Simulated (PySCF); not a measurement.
Dipole moment of molecules with a metal or metalloid centre, at PBE and at PBE0.

Values in D, from PySCF. Where two bases are given, the first is that of PBE. PBE0 is a level with its own limits.

```json
[
 {"system": "CC[SiH2][SiH2]C(C)=O singlet", "basis": "def2-SVP", "PBE": "2.16", "PBE0": "2.36", "PBE − PBE0": "-0.20"},
 {"system": "[GeH3][CH2]CBr singlet", "basis": "def2-TZVP", "PBE": "1.95", "PBE0": "2.03", "PBE − PBE0": "-0.08"},
 {"system": "[SiH3]N[SiH3] singlet", "basis": "def2-TZVP", "PBE": "0.94", "PBE0": "0.93", "PBE − PBE0": "0.00"},
 {"system": "c1c[se]c([SiH2]c2ccsc2)c1 singlet", "basis": "def2-SVP", "PBE": "0.49", "PBE0": "0.51", "PBE − PBE0": "-0.01"},
 {"system": "N#C[SiH2][SiH2]C(=O)O singlet", "basis": "def2-TZVP", "PBE": "3.94", "PBE0": "3.90", "PBE − PBE0": "0.04"},
 {"system": "C=Cc1ccccc1B(O)O singlet", "basis": "def2-SVP", "PBE": "1.12", "PBE0": "1.21", "PBE − PBE0": "-0.10"},
 {"system": "B/C=C\\N singlet", "basis": "def2-TZVP", "PBE": "4.07", "PBE0": "3.95", "PBE − PBE0": "0.12"},
 {"system": "C=C[SiH2][SiH2]C(=O)O singlet", "basis": "def2-TZVP", "PBE": "1.01", "PBE0": "1.07", "PBE − PBE0": "-0.06"},
 {"system": "COc1ccc([SeH])s1 singlet", "basis": "def2-TZVP", "PBE": "1.86", "PBE0": "1.82", "PBE − PBE0": "0.04"},
 {"system": "Fc1ccc([Si](F)(F)F)cc1 singlet", "basis": "def2-TZVP", "PBE": "2.24", "PBE0": "2.23", "PBE − PBE0": "0.01"},
 {"system": "C#C[CH2][GeH3] singlet", "basis": "def2-TZVP", "PBE": "0.72", "PBE0": "0.71", "PBE − PBE0": "0.01"},
 {"system": "CC(=O)[SiH2]c1ccco1 singlet", "basis": "def2-SVP", "PBE": "1.23", "PBE0": "1.33", "PBE − PBE0": "-0.10"},
 {"system": "C#C/C=C\\[Si](F)(F)F singlet", "basis": "def2-TZVP", "PBE": "3.04", "PBE0": "3.17", "PBE − PBE0": "-0.14"}
]
```

The mean difference from PBE0 is -0.04 D (median -0.01) and the mean absolute one 0.07 D (median 0.06); PBE lies above in 6 and below in 7 of 13 cases. It is closest for [SiH3]N[SiH3] singlet (0.00), C#C[CH2][GeH3] singlet (0.01), Fc1ccc([Si](F)(F)F)cc1 singlet (0.01) and furthest off for CC[SiH2][SiH2]C(C)=O singlet (-0.20), C#C/C=C\[Si](F)(F)F singlet (-0.14), B/C=C\N singlet (0.12).
